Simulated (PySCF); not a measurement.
PySCF input:

```python
from pyscf import gto, scf, dft

mol = gto.M(
    atom='''
    B    -0.44724455   -0.28636608   -0.00923823
    O    -0.62355583    1.04373518    0.11723837
    O     0.69042876   -1.00091713   -0.11585705
    H     0.17630645    1.59392170    0.13719066
    H     1.52493286   -0.50463571   -0.10205006
    ''',
    basis='def2-tzvpd',
    charge=0,
    spin=1,
    verbose=4,
)

mf = dft.UKS(mol, xc='bp86').density_fit(auxbasis='def2-universal-jkfit')
mf.grids.level = 3
mf.conv_tol = 1e-9
mf.max_cycle = 100
mf.max_memory = 1500
mf.kernel()
if not mf.converged:
    mf = mf.newton()
    mf.kernel(mf.make_rdm1())
for _ in range(2):
    mo, _, stable, _ = mf.stability(return_status=True)
    if stable:
        break
    mf.kernel(mf.make_rdm1(mo, mf.mo_occ))
mf.analyze()
```

Question: Which total energy does the run end on?

Answer: -176.59932 Eh (BP86/def2-TZVPD).

It need not be the lowest isomer of its formula.
